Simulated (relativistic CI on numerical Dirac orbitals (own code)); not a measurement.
**Radial parameters of At34+**

These numbers are calculated, not measured: Dirac-Coulomb-Breit CI, orbitals from a KLI potential per configuration, a model potential for QED, unscaled Slater integrals (own radial code, finite nucleus).

Slater integrals F^k, G^k are unscaled and averaged over j, outside the closed core [Ar] 3d10 4p6 4d10; ζ comes from projecting the Hamiltonian with its Breit term on Σ l·s of the shell.

- 4s2.4f5: F^2(4f,4f) = 296780, F^4(4f,4f) = 193710, F^6(4f,4f) = 141740, ζ(4f) = 19265 cm⁻¹; <r>(4f) = 0.3544, <r^2>(4f) = 0.1436 (bohr units).
- 4s2.4f4.5s: F^2(4f,4f) = 299340, F^4(4f,4f) = 195480, F^6(4f,4f) = 143070, ζ(4f) = 19649, G^3(4f,5s) = 39685 cm⁻¹; <r>(4f) = 0.3518, <r^2>(4f) = 0.1415, <r>(5s) = 0.6374, <r^2>(5s) = 0.4531 (bohr units).
- 4s2.4f4.5p: F^2(4f,4f) = 299500, F^4(4f,4f) = 195600, F^6(4f,4f) = 143160, ζ(4f) = 19689, F^2(4f,5p) = 121010, G^2(4f,5p) = 35125, G^4(4f,5p) = 33835, ζ(5p) = 316360 cm⁻¹; <r>(4f) = 0.3517, <r^2>(4f) = 0.1414, <r>(5p) = 0.6731, <r^2>(5p) = 0.5073 (bohr units).

Averages of the first 8 configurations, taken without configuration mixing, which lowers the lowest level and can move excited configurations by several eV; other configurations of the list can lie among them:

| Configuration | Parity | States | Average energy above the lowest level (eV) |
| --- | --- | --- | --- |
| 4s2.4f5 | odd | 2002 | 33.6 |
| 4s2.4f4.5s | even | 2002 | 263.1 |
| 4s2.4f4.5p | odd | 6006 | 362.6 |
| 4s2.4f3.5s2 | odd | 364 | 505.7 |
| 4s2.4f3.5s.5p | even | 4368 | 601.7 |
| 4s2.4f3.5p2 | odd | 5460 | 704.6 |
| 4s.4f6 | even | 6006 | 882.2 |
| 4s2.4f4.6s | even | 2002 | 690.0 |

Timing: the calculation behind this needed 1.7 s on one thread (processor not recorded).
